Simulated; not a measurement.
The structure below was handed to an optimiser as a first guess. [W(O)2F2]+ (intended: bonds W1–O2, W1–O3, W1–F4, W1–F5), every atom displaced at random, sigma 0.20 A.

```xyz
5

W     -0.1268    -0.0308    -0.0110
O      1.1309    -0.2692    -1.0750
O      0.5530    -0.2150     1.5497
F     -0.2601     1.4746    -0.3599
F     -1.2970    -0.9596    -0.1038
```
Charge +1, spin multiplicity 2.

The numbers are results of PBE0/def2-TZVP with def2 ECPs, unrestricted, not measurements.

After 8 energy evaluations the energy has fallen by 6.03 eV and the intended bonds are there. The end point (C2v): minimum.

Final geometry:
```xyz
5

W     -0.0774     0.0275    -0.0203
O      1.2546    -0.4945    -0.9937
O      0.7023    -0.2017     1.5083
F     -0.4140     1.7733    -0.2995
F     -1.4654    -1.1047    -0.1948
```

At the end point <S²> = 0.82. Spin–orbit coupling is left out, which matters for heavy atoms. The multiplicity was held at 2; other spin states were not compared, and one may lie lower. Bonds are judged by distance (1.2 times the sum of covalent radii, 1.32 for bridging hydrogen, 1.5 where pieces are held stiffly; atoms across a flat four-ring of two O, N, S or halogen bridges, and doubly bridged s-block atoms, are not joined).

The first relaxation and Hessian took about 7 core-minutes (a rough figure).
